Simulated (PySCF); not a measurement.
# Calculated properties of [closo-2-(Me)B11H10]2- ([CH13B11]2-)

[closo-2-(Me)B11H10]2-, CH13B11 (charge -2).
Bonds: B1–B3, B1–B5, B1–B6, B1–B9, B1–B10, B2–B3, B2–B4, B2–B7, B2–B9, B2–B11, B3–B4, B3–B9, B3–B10, B4–B8, B4–B10, B4–B11, B5–B6, B5–B7, B5–B8, B5–B10, B6–B7, B6–B9, B7–B8, B7–B9, B7–B11, B8–B10, B8–B11, B11–C22. Hydrogens: H12 on B1; H13 on B2; H14 on B3; H15 on B4; H16 on B5; H17 on B6; H18 on B7; H19 on B8; H20 on B9; H21 on B10; H23, H24, H25 on C22.

**PBE0-D3(BJ)/def2-SVP geometry optimisation, gas phase (PySCF)**

```
Point group                  : Cs
Rotational constants A, B, C : 1.935, 1.089, 1.074 GHz
```

From KT2/pcSseg-1 ground state and GIAO shieldings, non-relativistic (PySCF):

```
HOMO energy                                                 : 3.03 eV
LUMO energy                                                 : 6.75 eV
HOMO–LUMO gap                                               : 3.72 eV
13C chemical shifts (computed TMS as zero) by class         : 8.1 (C22) ppm
1H chemical shifts (computed TMS as zero) by class          : 2.88 (H17), 1.31 (H16/H20), 1.21 (H15), 1.19 (H13/H19), 0.86 (H12), 0.66 (H23/H24/H25), 0.54 (H14/H21), -0.04 (H18) ppm
Isotropic shieldings of nuclei other than C and H, by class : 98 (B11), 107 (B6), 121 (B4), 123 (B2/B8), 126 (B5/B9), 127 (B1), 135 (B3/B10), 138 (B7) ppm
```

Monoisotopic mass to charge of the ion (most abundant isotopes, electron mass counted): 73.1026.

The rotational constants make it an asymmetric top with κ = (2B − A − C)/(A − C) = -0.96, nearer the prolate limit (−1). With B = h/(8π²I), that is 505.379 GHz u Å² over I, the principal moments of inertia are 261.2, 464.1 and 470.7 u Å² (most abundant isotopes); the inertial defect Ic − Ia − Ib is -254.6 u Å² (zero for a rigid planar frame, negative otherwise).

Whether so highly charged an anion holds all its electrons in the gas phase wasn't checked; a finite basis holds them in any case. The ion is multiply charged and computed without counter-ions or solvent. The geometry's basis has no diffuse functions, a weakness for an anion. NMR classes are plain means over equivalent atoms (diastereotopic ones count apart unless rotation or inversion swaps them), as if these changed places fast; in this geometry the members of some classes differ. The HOMO energy is positive, so at this level the finite basis confines the outermost electrons. No diffuse functions stand in pcSseg-1, which bears on an anion's orbital energies.

Wall-clock times with 25 atoms in the input: KT2/pcSseg-1 NMR shielding, 5.1 min; PBE0-D3(BJ)/def2-SVP geometry optimisation, 13 min. They ran on one thread of Intel Xeon at 2.5 GHz. This isn't a like-for-like benchmark. The hosts were shared with other jobs, which can slow a run.
